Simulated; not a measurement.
All-electron atom: Lr3+ in [Rn] 5f14. Method: Dirac Kohn-Sham, BLYP, spin-unpolarised, spherical densities, finite nucleus; Fermi nuclear charge, rms radius 5.95 fm (estimated from 0.836 A^(1/3) + 0.57 fm); computed with a radial shooting solver on a logarithmic mesh with Libxc functionals.

Radial electron density D(r) = 4 pi r^2 rho(r):

```
   r/bohr * D(r) (the largest magnitude, 203, reaches the edge; | marks zero)
0.0007746 |        *
 0.001058 |            *
 0.001446 |                 *
 0.001975 |                       *
 0.002698 |                              *
 0.003686 |                                      *
 0.005036 |                                           *
  0.00688 |                                              *
 0.009399 |                                            *
  0.01284 |                                        *
  0.01754 |                                        *
  0.02396 |                                               *
  0.03248 |                                                      *
  0.04437 |                                                   *
  0.06062 |                                            *
  0.08281 |                                                  *
   0.1131 |                                                     *
   0.1546 |                                      *
   0.2111 |                                       *
   0.2885 |                                    *
   0.3941 |                  *
   0.5384 |              *
   0.7355 |            *
    1.005 |      *
    1.362 |   *
     1.86 |*
    2.542 *
    3.472 *
    4.744 *
```

D(r) has 5 maxima, at r = 0.00699, 0.0355, 0.101, 0.242, 0.547 bohr, and minima at 0.0153, 0.0621, 0.176, 0.501 bohr, inside which lie 2.15, 10.69, 30.36, 64.09 electrons.

Cost: the run behind this took 0.29 s (wall time) on one thread (processor not recorded).
